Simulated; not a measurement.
Reaction (formal exchange of groups at the Si–Br bond): `N[SiH2][SiH](F)Br` + `FC(F)(F)[SiH3]` → `N[SiH2][SiH](F)[SiH3]` + `FC(F)(F)Br`

Calculated with an electronic-structure code (gas phase, PBE0-D4/def2-TZVP geometries, no zero-point term in ΔE). CBS: MP2 limit from def2 TZ/QZ plus the TZ coupled-cluster correction, frozen cores. DFT in def2-TZVPP. For Br outer-core shells are correlated without core-valence functions, which leaves a few kJ/mol of doubt a bond. Scalar relativity is left out up to krypton. Each species was taken in one conformer, which may not be the lowest.

| level | ΔE (kJ/mol) |
| --- | --- |
| PBE-D4 | 130.4 |
| r2SCAN-D4 | 142.4 |
| PBE0-D4 | 139.0 |
| B2PLYP | 153.5 |
| HF/def2-TZVPP | 170.6 |
| SCS-MP2/def2-TZVPP | 157.9 |
| CCSD/def2-TZVPP | 152.6 |
| CCSD(T)/def2-TZVPP | 149.0 |

Q: What does CCSD(T)/CBS give? (Best estimate.)

A: the program gave: +156.4 kJ/mol. The listed levels differ from it by -26.0, -14.0, -17.4, -2.9, 14.2, 1.5, -3.8, -7.4 kJ/mol.

Largest T1 diagnostic among the species: 0.013.

In def2-TZVPP, CCSD(T) changes the Hartree–Fock value by −21.7 kJ/mol (the triples alone add −3.7 kJ/mol) and MP2 changes it by −12.2 kJ/mol. From PBE to PBE0 (25 % exact exchange), in def2-TZVPP and without D4, ΔE moves by +8.8 kJ/mol.

CCSD(T)/CBS has its own doubt, a few kJ/mol and more with outer-core shells, so smaller differences from it don't rank the levels.

Wall-clock times of runs on species here (5 to 13 atoms): PBE-D4/def2-TZVPP single point (4 runs), 1.1 to 3.8 s each; r2SCAN-D4/def2-TZVPP single point (4 runs), 2.6 to 8 s each; PBE0-D4/def2-TZVP relaxation (4 runs), 9.5 to 67 s each; CCSD(T)/def2-TZVPP single point (4 runs), 18 s to 5.9 min each. They ran on 4 threads of various AMD EPYC and Arm Neoverse processors. The hosts were shared, so the times are rough. The program was a development build.
